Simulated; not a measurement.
Reaction (substitution at a C–Si bond): `C[C@H]1N[Si@H]1C` + `[NH2][Ga]([NH2])[OH]` → `C[O][Ga]([NH2])[NH2]` + `CC1N[SiH2]1`

Computed with an electronic-structure code on PBE0-D4/def2-TZVP structures; ΔE is electronic, products minus reactants. CCSD(T)/CBS is the MP2 limit (def2-TZVPP, def2-QZVPP) plus CCSD(T) − MP2 in def2-TZVPP, frozen cores. DFT in def2-TZVPP. For Ga outer-core shells are correlated without core-valence functions, which leaves a few kJ/mol of doubt a bond. Scalar relativity is left out up to krypton. One conformer a species, not always the lowest.

`C[C@H]1N[Si@H]1C`:

Z-matrix (Å, degrees):
```
C
C 1 1.504
H 1 1.093 2 110.8
H 1 1.092 2 111.2 3 120.3
H 1 1.096 2 111.1 3 -120.1
N 2 1.500 1 115.3 3 -168.0
Si 2 1.835 1 127.2 3 -96.0
H 2 1.092 1 113.1 3 57.5
H 6 1.009 2 116.3 1 -119.2
C 7 1.855 2 125.6 1 -3.2
H 7 1.486 2 117.2 1 152.5
H 10 1.093 7 110.9 2 99.8
H 10 1.093 7 110.6 2 -140.4
H 10 1.091 7 110.2 2 -20.7
```

`[NH2][Ga]([NH2])[OH]`:

```xyz
9

N    -0.258   -0.492    1.700
Ga    0.049    0.229    0.064
N    -0.035   -0.720   -1.488
O     0.453    1.971    0.058
H     0.041    0.014    2.517
H    -0.202   -1.485    1.849
H    -0.130   -0.249   -2.373
H    -0.494   -1.615   -1.513
H     0.578    2.346   -0.814
```

`C[O][Ga]([NH2])[NH2]`:

Z-matrix (Å, degrees):
```
C
O 1 1.401
H 1 1.099 2 112.8
H 1 1.095 2 108.8 3 119.1
H 1 1.099 2 112.4 3 -122.1
Ga 2 1.787 1 121.9 3 54.8
N 6 1.813 2 115.7 1 176.3
N 6 1.818 2 119.1 1 -3.7
H 7 1.006 6 121.0 2 159.9
H 7 1.007 6 118.7 2 16.3
H 8 1.006 6 120.3 2 17.2
H 8 1.006 6 121.4 2 164.5
```

`CC1N[SiH2]1`:

```xyz
11

C    -1.088    0.961   -0.453
C     0.109    0.399    0.264
N    -0.100   -0.931    0.914
Si    1.148   -1.014   -0.276
H    -1.559    0.204   -1.083
H    -1.841    1.313    0.261
H    -0.800    1.804   -1.086
H     0.632    1.132    0.882
H     0.057   -0.972    1.910
H     2.573   -1.049    0.133
H     0.868   -1.848   -1.466
```

| species | ωB97X-V energy (Eh) |
| --- | --- |
| `C[C@H]1N[Si@H]1C` | -463.94516 |
| `[NH2][Ga]([NH2])[OH]` | -2112.51407 |
| `C[O][Ga]([NH2])[NH2]` | -2151.81030 |
| `CC1N[SiH2]1` | -424.60903 |

Question: Work out ΔE.

Answer: ΔE = (-2151.81030) + (-424.60903) − (-463.94516) − (-2112.51407) = 0.03990 Eh = +1.09 eV. CCSD(T)/CBS gives +1.16 eV.

Largest T1 diagnostic among the species: 0.013.

In def2-TZVPP, CCSD(T) changes the Hartree–Fock value by +0.12 eV (the triples alone add +0.01 eV) and MP2 changes it by +0.20 eV.

Wall-clock times of runs on species here (9 to 14 atoms): PBE0-D4/def2-TZVPP single point (4 runs), 1.9 to 12 s each; wB97X-V/def2-TZVPP single point (4 runs), 5.5 to 27 s each; MP2/def2-QZVPP single point (4 runs), 14 to 75 s each; PBE0-D4/def2-TZVP relaxation (4 runs), 18 s to 9 min each; PBE0-D4/def2-TZVP vibrational analysis (3 runs), 79 s to 8.5 min each; CCSD(T)/def2-TZVPP single point (4 runs), 84 s to 8 min each. They ran on 2 to 4 threads of various Arm Neoverse and Intel Xeon processors. The hosts were shared, so the times are rough. The program was a development build.
